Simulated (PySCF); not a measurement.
$^{17}$O chemical shifts

PySCF 2.14 calculation with geometry from GFN2-xTB and shielding tensors at PBE0/pcSseg-1 (GIAO); one averaged value for each set of equivalent atoms, single conformer, isolated molecule, relativity neglected.

Shieldings were converted by a linear fit to measured shifts: $^{17}$O (scatter 10.7 ppm rms, 12.2 ppm with the 3 outliers that the fit left out vs liquid water, solution or neat liquid). Occasional misses reach two or three times the rms, and more in compound classes unlike the fitted ones.

Task: Give the $^{17}$O shifts of `CO[SiH2]Oc1ccoc1`, `O=CO[SiH2]CF`, `O=CN[SiH2]c1ccccc1`.

Result: 
```tsv
compound	environment	δ (ppm)
[CH3:1][O:2][SiH2:3][O:4][c:5]1[cH:6][cH:7][o:8][cH:9]1	O8: aromatic ring oxygen	208.3
[CH3:1][O:2][SiH2:3][O:4][c:5]1[cH:6][cH:7][o:8][cH:9]1	O4: oxygen bonded to C, Si	29.3
[CH3:1][O:2][SiH2:3][O:4][c:5]1[cH:6][cH:7][o:8][cH:9]1	O2: oxygen bonded to C, Si	-33.1
[O:1]=[CH:2][O:3][SiH2:4][CH2:5][F:6]	O1: carbonyl oxygen	387.1
[O:1]=[CH:2][O:3][SiH2:4][CH2:5][F:6]	O3: oxygen bonded to C, Si	136.3
O=CN[SiH2]c1ccccc1	amide-type carbonyl oxygen	371.4
```

Task: Order these by $^{17}$O shift, lowest first.
A. C=Cc1ocpc1Cl
B. C=C(C#N)[Si@H]1CC=C(C)O1
C. C=C[Si@H]1C=CC(NC=O)=C1
D. N#C[Si@H](C=O)/C=C/C1CC1

Result: B (76.1 ppm, oxygen bonded to C, Si, in a 5-membered ring), A (266.7 ppm, aromatic ring oxygen), C (366.5 ppm, amide-type carbonyl oxygen), D (819.7 ppm, carbonyl oxygen).

In solution the two oxygens of a carboxylic acid give one averaged line by proton exchange, and hydrogen bonding shields acid and N–H amide carbonyl oxygens by tens of ppm; neither is in these numbers.

Timing: 7 timed runs behind this (PBE0/pcSseg-1 NMR shielding; inputs of 11 to 19 atoms) took 20 s to 2.3 min of wall time each (median 53 s), on one thread of various Arm Neoverse and Intel Xeon processors (where recorded). Some hosts were shared with other jobs.
